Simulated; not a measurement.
Reactions of `[F][SbH][SeH]`.

Program: an electronic-structure code. Geometries: PBE0-D4/def2-TZVP. ΔE: electronic, gas phase. CCSD(T)/CBS is the MP2 limit (def2-TZVPP, def2-QZVPP) plus CCSD(T) − MP2 in def2-TZVPP, frozen cores. This one scheme is used for every species, atoms too. No spin–orbit coupling; open shells (•) take unrestricted orbitals. Spin–orbit coupling would lower the free atoms: a little for F; clearly for Se. Elements past krypton have def2 core potentials. Bonds to Sb, Se are less sure, by a few kJ/mol each and by 10 to 20 or more in all where they break to atoms, as the def2 sets lack core-valence functions. Scalar relativity is left out up to krypton. One conformer a species, not always the lowest.

(1) Order these by ΔE at CCSD(T)/CBS, lowest first. (An estimate is asked.)
A. `[F][SbH][SeH]` → F• + 2 H• + Sb• + Se•
B. `[F][SbH][SeH]` + `N[SiH2][SiH3]` → `[F][SbH][SiH3]` + `N[SiH2][SeH]`
C. `[F][SbH][SeH]` + CH₃OH → `C[O][SbH][F]` + H₂Se
D. `[F][SbH][SeH]` + stibine → `[F][SbH][SbH2]` + H₂Se
E. `[F][SbH][SeH]` + `C=C=CF` → `C=C=C[SeH]` + `[F][SbH][F]`
F. `[F][SbH][SeH]` + H–F → `[F][SbH][F]` + H₂Se

Largest T1 diagnostic: 0.015, for `[F][SbH][F]`.

Results:

(1) E (-8.7 kcal/mol), B (-5.6 kcal/mol), D (+1.4 kcal/mol), F (+5.7 kcal/mol), C (+9.5 kcal/mol), A (+303.5 kcal/mol).

Wall times of runs on species here (2 to 10 atoms): PBE0-D4/def2-TZVPP single point (13 runs), 0.15 to 7.5 s each; PBE0-D4/def2-TZVP vibrational analysis (12 runs), 1.2 s to 2.4 min each. They ran on 2 to 4 threads of various AMD EPYC and Arm Neoverse processors (where recorded). Some hosts were shared, and the program was a development build.
